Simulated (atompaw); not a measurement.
**Logarithmic derivatives: Tc, PAW (atompaw)**

atompaw 4.2.0.5 input, output lines left out:

```
Tc 43
GGA-PBE scalarrelativistic loggrid 1500 logderivrange -2 5 176
5 5 4 0 0 0
5 1 0
4 2 5
0 0 0
c
c
c
c
v
c
c
c
v
c
v
2
3.00 2.40 2.15 1.95
y
1.25
n
y
2.75
n
y
3.45
n
bloechl besselshape
bessel
```

The phase is arctan(r·u′/u) with u = r·R(r), unwrapped; energies in Ry, scanned from -2 to 5 Ry. A pole is an energy at which the radial function vanishes at the test radius. The pseudo phase is shifted by a multiple of π to meet the all-electron one at the reference energy, and phase errors are pseudo minus all-electron; the curves can meet again beyond the range given. Levels narrower than the energy grid can be missing from the lists of poles.

```csv
channel,radius (bohr),reference energy (Ry),"poles, all-electron","poles, pseudo",unbroken range about the reference energy with phases within 0.05 rad,phase error 1 Ry above the reference energy (rad)
s,3.02,-0.37,1.10,"1.10, 3.59",below 3.0,-0.000
p,3.02,-0.10,2.08,2.08,below 4.0,-0.003
d,3.02,-0.49,"-0.29, 3.94","-0.29, 3.95",below 1.3,+0.008
```

Phases in the d channel:

| E (Ry) | all-electron | pseudo |
| --- | --- | --- |
| -2.00 | 1.327 | 1.329 |
| -1.76 | 1.307 | 1.309 |
| -1.52 | 1.280 | 1.282 |
| -1.28 | 1.239 | 1.242 |
| -1.04 | 1.165 | 1.168 |
| -0.80 | 0.962 | 0.966 |
| -0.56 | -0.550 | -0.548 |
| -0.32 | -1.543 | -1.542 |
| -0.08 | -1.711 | -1.708 |
| 0.16 | -1.798 | -1.793 |
| 0.40 | -1.872 | -1.866 |
| 0.64 | -1.958 | -1.948 |
| 0.88 | -2.077 | -2.062 |
| 1.12 | -2.275 | -2.248 |
| 1.36 | -2.650 | -2.600 |
| 1.60 | -3.299 | -3.234 |
| 1.84 | -3.894 | -3.858 |
| 2.08 | -4.215 | -4.200 |
| 2.32 | -4.384 | -4.378 |
| 2.56 | -4.485 | -4.482 |
| 2.80 | -4.552 | -4.551 |
| 3.04 | -4.601 | -4.600 |
| 3.28 | -4.638 | -4.638 |
| 3.52 | -4.668 | -4.668 |
| 3.76 | -4.694 | -4.694 |
| 4.00 | -4.718 | -4.717 |
| 4.24 | -4.739 | -4.738 |
| 4.48 | -4.760 | -4.758 |
| 4.72 | -4.781 | -4.777 |
| 4.96 | -4.803 | -4.798 |

Timing: the atompaw run behind this needed 7.1 s of wall time on one thread (processor not recorded).
